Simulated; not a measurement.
Species: the rutherfordium ion Rf4+. Configuration: [Rn] 5f14 (the NIST ground configuration).

All-electron calculation, scalar-relativistic Kohn-Sham, RPBE, spin-polarised, spherical densities, finite nucleus; Fermi nuclear charge, rms radius 5.95 fm (estimated from 0.836 A^(1/3) + 0.57 fm). Program: a radial shooting solver on a logarithmic mesh with Libxc functionals.

Energy parts (hartree):
part                       energy
total                 -38459.1443
kinetic                48102.7615
electron-nucleus      -99856.6681
Hartree                13887.3320
exchange-correlation    -592.5697

Orbitals (lengths in bohr, moments of r in powers of bohr; <r^-3> diverges for s and p1/2; r(90%) holds 90 % of the orbital's charge):
| orbital | occ. | eigenvalue (hartree) | r(90%) | <r^4> | <r^-3> | <1/r> |
|---|---|---|---|---|---|---|
| 1s | 2 | -5794.951 | 0.0211 | 9.863e-08 | - | 156.3 |
| 2s | 2 | -1139.943 | 0.0742 | 0.00001262 | - | 36.93 |
| 2p | 6 | -898.5342 | 0.0752 | 0.00001338 | 81660 | 28.35 |
| 3s | 2 | -299.7769 | 0.180 | 0.0004446 | - | 13.40 |
| 3p | 6 | -234.5347 | 0.194 | 0.0005948 | 20810 | 11.05 |
| 3d | 10 | -188.4548 | 0.183 | 0.0004697 | 2028 | 10.07 |
| 4s | 2 | -82.72902 | 0.374 | 0.008479 | - | 5.874 |
| 4p | 6 | -61.53660 | 0.414 | 0.01274 | 5831 | 4.964 |
| 4d | 10 | -43.96973 | 0.437 | 0.01555 | 529.8 | 4.467 |
| 4f | 14 | -26.67168 | 0.436 | 0.01511 | 123.3 | 4.123 |
| 5s | 2 | -20.66646 | 0.739 | 0.1325 | - | 2.743 |
| 5p | 6 | -13.79089 | 0.851 | 0.2311 | 1555 | 2.301 |
| 5d | 10 | -7.65629 | 0.997 | 0.4313 | 120.2 | 1.942 |
| 6s | 2 | -4.25923 | 1.61 | 2.951 | - | 1.176 |
| 6p | 6 | -2.62425 | 2.04 | 7.530 | 251.8 | 0.9086 |
| 5f | 14 | -2.06622 | 1.45 | 2.025 | 16.50 | 1.416 |
| 7s | 0 | -1.32680 | 3.63 | 76.28 | - | 0.4881 |
| 6d | 0 | -1.31984 | 3.00 | 33.81 | 10.90 | 0.6164 |

The highest occupied level is 5f at -56.225 eV. For comparison, the ionisation energy in NIST's Atomic Spectra Database is 64 eV (theoretical). In exact Kohn-Sham theory the highest level is minus the ionisation energy, but local and semilocal functionals leave it too shallow, through self-interaction and a potential that decays too fast; potentials with the right tail come closer. The electron density at the nucleus is 1.953e+07 e/bohr^3 (large components only).

Beside tabulated values, note that scalar-relativistic runs lack spin-orbit coupling.

Run time: the run behind this took 0.35 s of wall time on one thread (processor not recorded).
